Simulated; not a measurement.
Species: BO, net charge 0, doublet state. SMILES: [B]=O

Atoms: B1, O2. Bonds: B1-O2.

Optimised bond lengths (Å) and angles (degrees) at several levels: PBE0/def2-TZVP with the program; wB97X-V/def2-TZVP with the program; MP2/def2-TZVP with the program.

```csv
coordinate,PBE0/def2-TZVP,wB97X-V/def2-TZVP,MP2/def2-TZVP
B1-O2,1.201,1.203,1.212
```
